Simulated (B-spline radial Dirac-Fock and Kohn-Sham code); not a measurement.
# Atomic roentgenium: differential elastic cross section for electrons at 100 eV

Calculated with an atomic code on a B-spline grid, using relativistic (Dirac) partial waves in the static field of the Dirac-Fock atom with Furness-McCarthy exchange, without polarisation or absorption potentials. Below a few hundred eV the neglected polarisation potential matters, most of all at small angles.

Input file task.json (cfg lists n, l and occupation; rrms is the nuclear radius in fm):

```json
{"items": [{
  "Z": 111,
  "q": 0,
  "cfg": [[1, 0, 2], [2, 0, 2], [2, 1, 6], [3, 0, 2], [3, 1, 6], [3, 2, 10], [4, 0, 2], [4, 1, 6], [4, 2, 10], [4, 3, 14], [5, 0, 2], [5, 1, 6], [5, 2, 10], [5, 3, 14], [6, 0, 2], [6, 1, 6], [6, 2, 10], [7, 0, 1]],
  "A": 282,
  "rrms": 6.0522,
  "do": "elastic",
  "energies": [[100, 0]],
  "theta": [0, 1, 2, 3, 5, 7, 10, 15, 20, 25, 30, 40, 50, 60, 70, 80, 90, 100, 110, 120, 130, 140, 150, 160, 170, 180]
}]}
```

Launch: `python xray2_run.py task.json out`

```
θ (°)  dσ/dΩ (a₀²/sr)  Sherman function
    0             103             0.000
    1             103             0.002
    2             102             0.003
    3             100             0.005
    5            95.8             0.008
    7            89.4             0.012
   10            77.4             0.018
   15            54.6             0.033
   20            33.6             0.055
   25            17.9             0.091
   30            7.87             0.155
   40           0.863             0.250
   50            1.20            -0.402
   60            1.31            -0.466
   70           0.429            -0.768
   80           0.136             0.216
   90           0.378             0.547
  100           0.287             0.492
  110           0.151            -0.332
  120           0.583            -0.331
  130           0.953            -0.205
  140           0.447            -0.209
  150          0.0270             0.474
  160            1.45             0.040
  170            4.30             0.010
  180            5.80             0.000
```

Task: What integrated cross sections go with this distribution?

Result: The total elastic cross section is 40.8 a₀², the first transport cross section 9.68 a₀² and the second, weighted with (3/2) sin²θ, 10.9 a₀². The mean deflection is ⟨1 − cos θ⟩ = 0.237, and 9.4 % of the collisions scatter beyond 90°.

On this grid of angles the cross section has minima near 40°, 80°, 110°, 150°, from interference among the few low partial waves with large phase shifts.
